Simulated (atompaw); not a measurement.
**Scattering properties, PAW (atompaw) potential for einsteinium (Es)**

```
Element                 : Es
Generator               : atompaw 4.2.0.5
Type                    : PAW
Functional              : PBE
Relativity              : scalar-relativistic
Frozen core             : [Xe] 4f14 5d10 5f10
Valence charge          : 11
Reference configuration : 6s2 6p6 6d1 7s0 7p0 (charge +2)
Partial waves           : 6s (bound): rc 1.65 bohr; 7s (bound, empty): rc 1.70 bohr; 6p (bound): rc 2.55 bohr; 7p (bound, empty): rc 3.00 bohr; 6d (bound): rc 2.80 bohr; 6d channel at 3.15 Ry: rc 2.80 bohr
Local potential         : bessel scheme, radius 2.50 bohr
Core correction         : smooth core density matched at 2.05 bohr
Augmentation charge     : besselshape compensation charge, radius 2.35 bohr; PAW radius 3.00 bohr; waves and projectors: custom polynom vanderbiltortho
```

The phase is arctan(r·u′/u) with u = r·R(r), unwrapped; energies in Ry, scanned from -8 to 5 Ry. A pole is an energy at which the radial function vanishes at the test radius. The pseudo phase is shifted by a multiple of π to meet the all-electron one at the reference energy, and phase errors are pseudo minus all-electron; the curves can meet again beyond the range given. Levels narrower than the energy grid can be missing from the lists of poles.

For each channel, where are the poles, and over which energies does the pseudopotential scatter like the atom?

```csv
channel,radius (bohr),reference energy (Ry),"poles, all-electron","poles, pseudo",unbroken range about the reference energy with phases within 0.05 rad,phase error 1 Ry above the reference energy (rad)
s,3.02,-1.22,"-5.61, 0.67","-5.61, 0.64",below 2.5,-0.002
p,3.02,-0.79,"-2.97, 2.52","-2.97, 2.61",the whole range,+0.006
d,3.02,-1.07,-0.37,-0.37,the whole range,+0.001
```

Phases in the d channel:

```tsv
E (Ry)	all-electron	pseudo
-8.00	1.444	1.444
-7.76	1.442	1.442
-7.52	1.440	1.440
-7.28	1.437	1.437
-7.04	1.434	1.435
-6.80	1.431	1.432
-6.56	1.428	1.429
-6.32	1.425	1.425
-6.08	1.421	1.422
-5.84	1.418	1.418
-5.60	1.413	1.413
-5.36	1.409	1.409
-5.12	1.404	1.404
-4.88	1.398	1.399
-4.64	1.392	1.393
-4.40	1.385	1.386
-4.16	1.378	1.378
-3.92	1.369	1.369
-3.68	1.359	1.359
-3.44	1.347	1.347
-3.20	1.333	1.333
-2.96	1.315	1.315
-2.72	1.293	1.293
-2.48	1.263	1.264
-2.24	1.222	1.222
-2.00	1.157	1.158
-1.76	1.043	1.044
-1.52	0.786	0.787
-1.28	0.021	0.021
-1.04	-0.984	-0.984
-0.80	-1.351	-1.351
-0.56	-1.501	-1.501
-0.32	-1.586	-1.586
-0.08	-1.646	-1.645
0.16	-1.695	-1.694
0.40	-1.742	-1.740
0.64	-1.791	-1.790
0.88	-1.851	-1.850
1.12	-1.931	-1.929
1.36	-2.051	-2.048
1.60	-2.258	-2.254
1.84	-2.662	-2.655
2.08	-3.340	-3.333
2.32	-3.910	-3.908
2.56	-4.206	-4.205
2.80	-4.362	-4.362
3.04	-4.456	-4.456
3.28	-4.519	-4.519
3.52	-4.563	-4.563
3.76	-4.598	-4.597
4.00	-4.625	-4.625
4.24	-4.647	-4.647
4.48	-4.667	-4.666
4.72	-4.684	-4.683
4.96	-4.699	-4.698
```

Cost: the atompaw run behind this needed 12 s (wall time) on one thread (processor not recorded).
